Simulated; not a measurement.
Reaction (formal exchange of groups at the Si–N bond): `N[Si](O)(F)Cl` + `C=C(C)I` → `C[Si](O)(F)Cl` + `C=C(N)I`

Program: an electronic-structure code. Geometries: PBE0-D4/def2-TZVP. ΔE: electronic, gas phase. CBS: MP2 limit from def2 TZ/QZ plus the TZ coupled-cluster correction, frozen cores. DFT in def2-TZVPP. Elements past krypton have def2 core potentials. For I outer-core shells are correlated without core-valence functions, which leaves a few kJ/mol of doubt a bond. Each species was taken in one conformer, which may not be the lowest.

`N[Si](O)(F)Cl`:

```xyz
8

N    -0.373    1.153    0.083
Si   -0.135   -0.507   -0.110
O     1.134   -1.039    0.747
F    -1.328   -1.416    0.398
Cl    0.044   -0.845   -2.112
H    -0.865    1.686   -0.614
H    -0.449    1.561    1.001
H     1.971   -0.593    0.607
```

`C=C(C)I`:

```xyz
9

C     0.466    0.782   -1.074
C    -0.328    0.085   -0.279
C     0.070   -0.587    0.987
I    -2.357   -0.138   -0.782
H     0.123    1.252   -1.986
H     1.514    0.895   -0.811
H    -0.504   -0.201    1.833
H    -0.118   -1.663    0.934
H     1.133   -0.425    1.178
```

`C[Si](O)(F)Cl`:

Z-matrix (Å, degrees):
```
C
Si 1 1.834
H 1 1.092 2 110.0
H 1 1.091 2 110.4 3 -119.8
H 1 1.091 2 110.5 3 120.0
O 2 1.623 1 109.4 3 58.1
F 2 1.591 1 110.3 3 -62.8
Cl 2 2.049 1 112.0 3 -179.6
H 6 0.958 2 119.2 1 170.2
```

`C=C(N)I`:

Z-matrix (Å, degrees):
```
C
C 1 1.329
H 1 1.078 2 121.9
H 1 1.086 2 119.8 3 -179.0
N 2 1.377 1 127.2 3 173.5
I 2 2.098 1 120.0 3 -2.2
H 5 1.007 2 116.0 1 147.9
H 5 1.010 2 114.3 1 13.5
```

(1) Is it downhill or uphill in electronic energy at CCSD(T)/CBS, and by how much? (An estimate is asked.)

(2) What do these levels give: ωB97M-V, PBE, r2SCAN, HF/def2-TZVPP, CCSD(T)/def2-TZVPP, MP2/def2-QZVPP? (Best estimate.)

Largest T1 diagnostic among the species: 0.010.

Answers

(1) Computed: Uphill: ΔE = +18.7 kcal/mol.

(2) Computed: ωB97M-V 16.8, PBE 13.4, r2SCAN 15.5, HF/def2-TZVPP 20.4, CCSD(T)/def2-TZVPP 18.5, MP2/def2-QZVPP 18.9 kcal/mol.

From PBE to PBE0 (25 % exact exchange), in def2-TZVPP and without D4, ΔE moves by +1.7 kcal/mol. In def2-TZVPP, CCSD(T) changes the Hartree–Fock value by −1.9 kcal/mol (the triples alone add −0.5 kcal/mol) and MP2 changes it by −1.7 kcal/mol.

Wall times of runs on species here (8 to 9 atoms): PBE0-D4/def2-TZVPP single point (4 runs), 2.2 to 3.8 s each; B97M-V/def2-TZVPP single point (3 runs), 7 to 9 s each; wB97M-V/def2-TZVPP single point (4 runs), 9 to 11 s each; PBE0-D4/def2-TZVP relaxation (4 runs), 18 to 59 s each; PBE0-D4/def2-TZVP vibrational analysis (3 runs), 1.8 to 2 min each; CCSD(T)/def2-TZVPP single point (4 runs), 1.9 to 2.2 min each. They ran on 2 to 4 threads of various AMD EPYC and Arm Neoverse processors (where recorded). Some hosts were shared, and the program was a development build.
